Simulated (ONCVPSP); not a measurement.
LDA (Perdew-Zunger) ONCV dataset for thorium (Th), scalar-relativistic all-electron reference.

| Property | Result |
| --- | --- |
| Element | thorium (Th) |
| Generator | ONCVPSP 4.0.1 |
| Type | optimised norm-conserving Vanderbilt (ONCV) |
| Functional | LDA (Perdew-Zunger) |
| Relativity | scalar-relativistic |
| Frozen core | [Xe] 4f14 5d10 |
| Valence charge | 12 |
| Reference configuration | 6s2 6p6 6d2 7s2 |
| Partial waves | 6s+7s: rc 2.95 bohr, ncon 4, nbas 9, qcut 4.9 1/bohr, 2 projectors; 6p: rc 2.15 bohr, ncon 5, nbas 9, qcut 4.6 1/bohr, 3 projectors, debl 3.7 Ha; 6d: rc 2.80 bohr, ncon 3, nbas 8, qcut 3.8 1/bohr, 2 projectors, debl 1 Ha; f scattering state at 0.32 Ha: rc 2.65 bohr, ncon 5, nbas 10, qcut 4.2 1/bohr, 1 projector |
| Local potential | polynomial inside 1.35 bohr (lpopt 5, dvloc0 1 Ha) |
| Core correction | Teter function fitted to the true core (icmod 2), fcfact 0.65 |

In the f channel the program set the typed energies aside and used -0.147 Ha.

All-electron outer shells of the reference configuration (LDA (Perdew-Zunger), scalar-relativistic, ld1.x):

```csv
shell,level (eV),outermost node (bohr),outermost maximum (bohr)
6s,-46.16,0.81,1.40
6p,-23.48,0.92,1.67
7s,-4.57,1.82,3.49
6d,-3.21,1.13,2.43
```

(1) Estimate the cutoffs (Ha) at which the residual kinetic energy of the hardest occupied pseudo-wave falls to 1 and 0.1 mHa per electron.

(2) Does the potential have ghost states?

(3) Which valence shell sets the plane-wave cutoff?

(4) Tests: 6s2 6p6 6d2 7s1; 6s2 6p6 6d2 7s0; 6s2 6p6 6d1 7s0; 6s2 6p6 6d3 7s0. Which has the largest error in its energy relative to the reference configuration, and how large is it?

## Answers

(1) 12 Ha and 50 Ha. The cutoffs count occupied waves only; projector 1 of the f channel, the hardest unoccupied one, needs 59 Ha at the loose tolerance.

(2) Ghosts flagged at negative energy: s at -85.6 eV; GHOST(+) flagged for d at 72.5 eV, f at 74.7 eV, p at 207.7 eV. A true bound ghost makes a file unfit for plane-wave use.

(3) 6p: 12 Ha for 1 mHa per electron, against 7 Ha for 7s.

(4) 6s2 6p6 6d3 7s0, with -28 meV (all-electron minus pseudo) on +8.09 eV.

Run time: the ONCVPSP run behind this took 5.3 s of wall time on one thread (processor not recorded). Command: `oncvpsp.x < Th.dat > Th.out`.
